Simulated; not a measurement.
Species: Lr. Configuration: [Rn] 5f14 7s2 6f1 (not the ground configuration).

All-electron calculation, Dirac Kohn-Sham, PBE, spin-unpolarised, spherical densities, point nucleus; open shells are shared between the two j in proportion to 2j + 1. Program: a radial shooting solver on a logarithmic mesh with Libxc functionals.

Energy parts (hartree):
total: -37785.3617
kinetic: 50254.3539
electron-nucleus: -101256.8367
Hartree: 13812.3897
exchange-correlation: -595.2685

Orbitals (lengths in bohr, moments of r in powers of bohr; <r^-3> diverges for s and p1/2; r(90%) holds 90 % of the orbital's charge):
orbital      occ.  eigenvalue (hartree)    <r^-3>  r(90%)
1s1/2           2             -5654.028         -  0.0214
2s1/2           2             -1104.640         -  0.0750
2p1/2           2             -1067.913         -  0.0643
2p3/2           4             -816.3152     53700  0.0801
3s1/2           2             -288.5352         -   0.183
3p1/2           2             -272.0455         -   0.175
3p3/2           4             -212.3665     14010   0.204
3d3/2           4             -187.8765      2522   0.181
3d5/2           6             -176.7258      1800   0.189
4s1/2           2             -78.27854         -   0.380
4p1/2           2             -70.65086         -   0.380
4p3/2           4             -54.23550      3935   0.435
4d3/2           4             -42.64095     681.0   0.435
4d5/2           6             -39.78994     470.7   0.451
4f5/2           6             -24.51307     123.8   0.440
4f7/2           8             -23.70730     113.9   0.447
5s1/2           2             -18.47519         -   0.754
5p1/2           2             -15.28866         -   0.781
5p3/2           4             -10.93023      1036   0.899
5d3/2           4              -6.38111     155.5   0.996
5d5/2           6              -5.74544     105.0    1.04
5f5/2           6              -0.70205     15.79    1.55
5f7/2           8              -0.60459     14.00    1.61
6s1/2           2              -2.82000         -    1.67
6p1/2           2              -1.85417         -    1.88
6p3/2           4              -1.17367     147.1    2.30
6f5/2    0.428571              -0.01576  0.001142    23.6
6f7/2    0.571429              -0.01576  0.001240    23.6
7s1/2           2              -0.35642         -    4.62

The highest occupied level is 6f7/2 at -0.429 eV. The density falls to 0.001 e/bohr^3 at r = 4.57 bohr. Summed over all electrons, <r^2> = 383.3 bohr^2, which gives a Langevin (diamagnetic) susceptibility term of -304 x 10^-6 cm^3/mol.

Timing: the run behind this took 0.29 s (wall time) on one thread (processor not recorded).
